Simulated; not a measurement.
The numbers below are computed, except where a source is named.
Mt I, configuration [Rn] 5f14 6d7 7s2 (a chosen configuration; the ground configuration is not known). Level of theory: scalar-relativistic Kohn-Sham, r2SCAN, spin-unpolarised, spherical densities, finite nucleus; meta-GGA in the generalised Kohn-Sham scheme; Fermi nuclear charge, rms radius 6.02 fm (estimated from 0.836 A^(1/3) + 0.57 fm) (a radial shooting solver on a logarithmic mesh with Libxc functionals).

Local quantities along the radius. ELF = 1/(1 + alpha^2) is the electron localisation function; alpha = (tau - tau_W)/tau_unif compares the Pauli kinetic energy density with that of the uniform gas. tau is taken from the large components.

```
   r/bohr * ELF (the largest magnitude, 1, reaches the edge; | marks zero)
 0.000542 |                                                      *
0.0007405 |                                                      *
 0.001012 |                                                      *
 0.001382 |                                                      *
 0.001888 |                                                      *
 0.002579 |                                                      *
 0.003524 |                                                      *
 0.004814 |                                                     *
 0.006577 |                                                 *
 0.008985 |                                    *
  0.01227 |                    *
  0.01677 |                   *
  0.02291 |                                 *
   0.0313 |                                        *
  0.04276 |                               *
  0.05841 |                  *
   0.0798 |                               *
    0.109 |                                    *
   0.1489 |                  *
   0.2035 |                                *
    0.278 |                                   *
   0.3828 |               *
    0.523 |                                 *
   0.7145 |                             *
   0.9761 |                        *
    1.333 |                           *
    1.822 |                       *
    2.489 |                      *
      3.4 |                  *
    4.645 |     *
    6.346 *
    8.669 *
```

On this mesh the ELF has minima near r = 0.014, 0.058, 0.15, 0.38, 0.98 bohr, which separate the shells, and maxima near 0.031 (0.75), 0.094 (0.69), 0.24 (0.70), 0.61 (0.64), 1.3 (0.51), 2.5 (0.42).

Self-consistent cycle (total energy in hartree, residual of the potential): 1: -43587.73551, 2e+01; 2: -43594.08347, 9e+00; 3: -43594.86773, 2e+00; 4: -43594.74033, 2e-01; 5: -43594.86689, 1e-02; 6: -43594.86856, 8e-03; 7: -43594.87176, 2e-03; 8: -43594.87172, 3e-04; 9: -43594.87176, 2e-04; 10: -43594.87176, 4e-06.

Run time: the calculation behind this took 0.22 s of wall time on one thread of Arm Neoverse N1. The host was shared, so the time is rough.
